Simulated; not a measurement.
Steps of a relaxation of C₂H₄AlNO with RKS PBE-D4/def2-SVP.

```sh
$ dft run in.yaml --threads 2 --pin off --events-out ev --progress --plain --max-ram 4352MiB
```

```yaml
crystal:
  periodic: [false, false, false]
  atoms:
    - {symbol: N, position_ang: [0.842900, 0.552400, -1.546400]}
    - {symbol: C, position_ang: [0.290000, 0.213200, -0.282100]}
    - {symbol: C, position_ang: [-0.807900, -0.561400, 0.065700]}
    - {symbol: Al, position_ang: [-0.442700, -0.391900, 1.878900]}
    - {symbol: O, position_ang: [0.742400, 0.512500, 1.030900]}
    - {symbol: H, position_ang: [0.321800, 0.284000, -2.430100]}
    - {symbol: H, position_ang: [1.664300, 1.210700, -1.621700]}
    - {symbol: H, position_ang: [-1.487500, -1.081000, -0.492300]}
    - {symbol: H, position_ang: [-1.034800, -0.784800, 3.380000]}
basis:
  gaussian: {orbitals: def2-SVP}
hamiltonian: {xc: pbe, dispersion: d4}
relax: {f_tol: 0.03, max_steps: 200}
```

Positions (Å) and forces (eV/Å) along the path, 7 of 7 steps:

```xyz
9
step=1 energy=-12255.0075 eV
N     0.843    0.552   -1.546    0.145    0.350    1.543
C     0.290    0.213   -0.282   -1.630   -1.411    1.024
C    -0.808   -0.561    0.066   -0.056    0.020   -0.646
Al   -0.443   -0.392    1.879   -1.600   -0.954    0.808
O     0.742    0.512    1.031    4.961    3.537   -1.463
H     0.322    0.284   -2.430    0.717    0.406    1.592
H     1.664    1.211   -1.622   -1.168   -0.864    0.136
H    -1.488   -1.081   -0.492   -2.006   -1.449   -2.479
H    -1.035   -0.785    3.380    0.638    0.364   -0.516
9
step=2 energy=-12256.3034 eV
N     0.837    0.527   -1.443   -0.001    0.073    0.706
C     0.252    0.156   -0.249   -0.404   -0.263    0.725
C    -0.878   -0.619   -0.006   -0.103   -0.115    0.251
Al   -0.451   -0.351    1.810   -0.997   -0.711    0.299
O     0.822    0.551    0.996    1.480    1.041   -1.732
H     0.336    0.300   -2.313    0.260    0.134    0.487
H     1.614    1.202   -1.488   -0.377   -0.300    0.179
H    -1.569   -1.131   -0.658   -0.143   -0.070   -0.757
H    -0.874   -0.681    3.333    0.285    0.211   -0.159
9
step=3 energy=-12256.5604 eV
N     0.823    0.512   -1.375   -0.104   -0.070   -0.340
C     0.203    0.119   -0.237    0.544    0.311    0.473
C    -0.924   -0.666   -0.040   -0.315   -0.205    0.338
Al   -0.472   -0.371    1.770   -0.412   -0.281    0.244
O     0.837    0.555    0.936   -0.110   -0.051   -0.640
H     0.361    0.314   -2.257    0.043    0.028   -0.147
H     1.581    1.191   -1.363    0.012    0.025    0.178
H    -1.585   -1.129   -0.789    0.260    0.185    0.003
H    -0.735   -0.570    3.338    0.084    0.058   -0.109
9
step=4 energy=-12256.5900 eV
N     0.819    0.507   -1.374   -0.162   -0.142   -0.265
C     0.201    0.105   -0.234    0.432    0.426    0.271
C    -0.934   -0.675   -0.036   -0.209   -0.179    0.176
Al   -0.494   -0.385    1.774   -0.160   -0.096    0.023
O     0.825    0.550    0.923   -0.109   -0.136   -0.287
H     0.369    0.322   -2.267    0.050    0.025   -0.055
H     1.573    1.189   -1.336    0.010    0.014    0.119
H    -1.572   -1.116   -0.813    0.134    0.075    0.031
H    -0.700   -0.544    3.346    0.014    0.011   -0.014
9
step=5 energy=-12256.5981 eV
N     0.808    0.506   -1.379   -0.129   -0.011   -0.050
C     0.193    0.118   -0.230    0.304   -0.158    0.002
C    -0.938   -0.681   -0.027   -0.088    0.032   -0.011
Al   -0.517   -0.390    1.780    0.061   -0.046   -0.099
O     0.832    0.525    0.911   -0.098    0.133    0.073
H     0.370    0.336   -2.281    0.013    0.022    0.031
H     1.570    1.181   -1.316    0.000   -0.006    0.007
H    -1.545   -1.117   -0.828   -0.038    0.029    0.028
H    -0.684   -0.525    3.355   -0.025    0.004    0.018
9
step=6 energy=-12256.6026 eV
N     0.810    0.501   -1.381    0.000    0.003    0.045
C     0.207    0.111   -0.227    0.003   -0.004   -0.057
C    -0.934   -0.680   -0.026    0.037    0.033    0.019
Al   -0.509   -0.394    1.775   -0.011   -0.015    0.041
O     0.828    0.543    0.915   -0.011   -0.010   -0.003
H     0.363    0.334   -2.278   -0.011   -0.006   -0.018
H     1.567    1.179   -1.321    0.012    0.010   -0.013
H    -1.549   -1.108   -0.823   -0.017   -0.014   -0.026
H    -0.694   -0.532    3.349   -0.001    0.004    0.012
9
step=7 energy=-12256.6028 eV
N     0.807    0.506   -1.381   -0.008   -0.004    0.010
C     0.207    0.112   -0.228    0.015    0.008    0.013
C    -0.933   -0.679   -0.026   -0.004   -0.006   -0.009
Al   -0.509   -0.397    1.777    0.010    0.008    0.008
O     0.828    0.541    0.915   -0.013   -0.009   -0.008
H     0.364    0.331   -2.279   -0.007   -0.003   -0.007
H     1.570    1.179   -1.325    0.010    0.007    0.003
H    -1.549   -1.109   -0.823   -0.004   -0.002   -0.005
H    -0.696   -0.532    3.352    0.001    0.001   -0.005
```

Hardware: 2 threads of an Arm Neoverse V1 on a shared host. Wall time 15 s, peak host memory 0.15 GiB.
